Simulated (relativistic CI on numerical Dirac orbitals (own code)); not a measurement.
**Line list: Electric-dipole lines, Rf XXXVI**

These numbers are calculated, not measured: Dirac-Coulomb-Breit CI, separate exchange-only KLI orbitals for each configuration, model QED, unscaled Slater integrals (own radial code, finite nucleus).

Configurations in the expansion (outside the closed core [Kr] 4d10 4f14): 5s2 5p6 5d, 5s2 5p6 5f, 5s2 5p5 5d2, 5s2 5p6 5g, 5s2 5p6 6s, 5s2 5p5 5d 5f, 5s 5p6 5d2, 5s2 5p6 6p, 5s2 5p5 5d 5g, 5s 5p6 5d 5f, 5s2 5p6 6d, 5s2 5p5 5d 6s, 5p6 5d3, 5p5 5d4, 5p5 5d3 5f. Double excitations out of closed p, d and f shells are left out; levels of such configurations are missing from the list, as are those of other unlisted configurations, and high levels can miss mixing partners. These lack a partner that the ground configuration has and come out too high: 5s2 5p5 5d 5g, 5s2 5p5 5d 6s.

| λ vac (nm) | Lower | Upper | A (s⁻¹) | log gf | S velocity/length |
| --- | --- | --- | --- | --- | --- |
| 3.1125 | 5s2 5p6 5d 2D_5/2 [2] | 5s2 5p5 5d 6s 2F°_7/2 [142] | 2.23e+12 | 0.41 | 0.90 |
| 3.9863 | 5s2 5p6 5d 2D_3/2 [1] | 5s2 5p5 5d2 2D°_3/2 [38] | 7.25e+12 | 0.84 | 0.80 |
| 4.0154 | 5s2 5p6 5d 2D_5/2 [2] | 5s2 5p5 5d2 2P°_3/2 [47] | 4.66e+12 | 0.65 | 0.88 |
| 4.0263 | 5s2 5p6 5d 2D_3/2 [1] | 5s2 5p5 5d2 2P°_1/2 [37] | 5.28e+12 | 0.41 | 0.89 |
| 4.0277 | 5s2 5p6 5d 2D_5/2 [2] | 5s2 5p5 5d2 2F°_7/2 [46] | 4.85e+12 | 0.97 | 0.81 |
| 4.0454 | 5s2 5p6 5d 2D_5/2 [2] | 5s2 5p5 5d2 2D°_5/2 [44] | 5.11e+12 | 0.88 | 0.79 |
| 4.2183 | 5s2 5p6 5d 2D_3/2 [1] | 5s2 5p5 5d2 4G°_5/2 [35] | 1.53e+12 | 0.39 | 0.80 |
| 4.7481 | 5s2 5p5 5d2 2H°_11/2 [13] | 5s 5p6 5d2 2G_9/2 [146] | 1.74e+12 | 0.77 | 1.04 |
| 4.7711 | 5s2 5p5 5d2 4G°_9/2 [9] | 5s 5p6 5d2 4F_7/2 [140] | 1.84e+12 | 0.70 | 1.00 |
| 5.7347 | 5s2 5p6 5d 2D_3/2 [1] | 5s2 5p6 5f 2F°_5/2 [32] | 9.92e+11 | 0.47 | 0.90 |
| 5.8146 | 5s2 5p5 5d2 4F°_5/2 [5] | 5s2 5p5 5d 5f 4D_7/2 [70] | 1.18e+12 | 0.68 | 0.89 |
| 5.8474 | 5s2 5p5 5d2 2G°_7/2 [6] | 5s2 5p5 5d 5f 2H_9/2 [69] | 8.53e+11 | 0.64 | 0.94 |
| 5.8638 | 5s2 5p6 5d 2D_3/2 [1] | 5s2 5p6 5f 2F°_5/2 [30] | 1.85e+12 | 0.76 | 0.83 |
| 5.8651 | 5s2 5p5 5d2 2G°_7/2 [6] | 5s2 5p5 5d 5f 2H_9/2 [67] | 8.45e+11 | 0.64 | 0.93 |
| 5.9072 | 5s2 5p5 5d2 4D°_3/2 [3] | 5s2 5p5 5d 5f 4F_5/2 [58] | 1.29e+12 | 0.61 | 0.89 |
| 5.9211 | 5s2 5p5 5d2 4G°_9/2 [9] | 5s2 5p5 5d 5f 4H_11/2 [92] | 9.50e+11 | 0.78 | 0.91 |
| 5.9337 | 5s2 5p5 5d2 2H°_11/2 [13] | 5s2 5p5 5d 5f 4H_13/2 [97] | 1.67e+12 | 1.09 | 0.90 |
| 5.9377 | 5s2 5p5 5d2 2G°_9/2 [19] | 5s2 5p5 5d 5f 4G_11/2 [109] | 1.60e+12 | 1.01 | 0.87 |
| 5.9381 | 5s2 5p5 5d2 2G°_7/2 [14] | 5s2 5p5 5d 5f 2H_9/2 [98] | 1.21e+12 | 0.81 | 0.89 |
| 5.9502 | 5s2 5p5 5d2 2P°_3/2 [7] | 5s2 5p5 5d 5f 2D_5/2 [73] | 1.19e+12 | 0.58 | 0.95 |
| 6.2702 | 5s2 5p5 5d2 4F°_9/2 [26] | 5s2 5p5 5d 5f 2H_11/2 [119] | 1.68e+12 | 1.08 | 0.85 |
| 6.2934 | 5s2 5p5 5d2 4G°_11/2 [23] | 5s2 5p5 5d 5f 2I_13/2 [114] | 1.88e+12 | 1.19 | 0.90 |
| 6.4249 | 5s2 5p6 5d 2D_5/2 [2] | 5s2 5p6 5f 2F°_7/2 [33] | 1.67e+12 | 0.92 | 0.87 |
| 6.5221 | 5s2 5p6 5d 2D_5/2 [2] | 5s2 5p6 5f 2F°_5/2 [32] | 1.30e+12 | 0.70 | 0.73 |
| 6.6311 | 5s2 5p5 5d2 4G°_9/2 [9] | 5s2 5p5 5d 5f 2H_11/2 [64] | 5.61e+11 | 0.65 | 0.95 |
| 6.6646 | 5s2 5p6 5d 2D_5/2 [2] | 5s2 5p5 5d2 2P°_3/2 [31] | 1.43e+12 | 0.58 | 0.82 |
| 6.6795 | 5s2 5p6 5f 2F°_7/2 [33] | 5s2 5p5 5d 5f 2G_9/2 [137] | 2.92e+12 | 1.29 | 0.82 |
| 6.6897 | 5s2 5p6 5d 2D_5/2 [2] | 5s2 5p6 5f 2F°_5/2 [30] | 7.10e+11 | 0.46 | 0.64 |
| 6.7682 | 5s2 5p6 5d 2D_3/2 [1] | 5s2 5p5 5d2 2D°_3/2 [21] | 1.33e+12 | 0.56 | 0.70 |
| 6.9271 | 5s2 5p6 5d 2D_3/2 [1] | 5s2 5p5 5d2 2F°_5/2 [20] | 5.35e+11 | 0.36 | 0.55 |

Terms are leading LS components. Brackets give the number of a level in order of energy, since labels repeat. The list gives strong lines, with weight on those to low levels, among the lowest 200 of 1745 levels, so that lines to higher ones, which can be the strongest, are missing. Levels whose partners in the same complex of configurations lie outside the list can be far off, and so can their lines. Rates are taken at the computed energies, electric ones in the length gauge. A velocity-to-length ratio far from 1 marks an uncertain rate.

At this charge energies of transitions that change n are usually good to better than 1 %, and those within a shell (Δn = 0) to a few per cent.

LS names give the leading component of a level, which can be under half, so a name can repeat, a term be missing and a line seem to break the LS rules.

Timing: the run behind this took 1.5 s of wall time on one thread of Intel Xeon 6975P-C (Granite Rapids). The host was shared, so the time is rough.
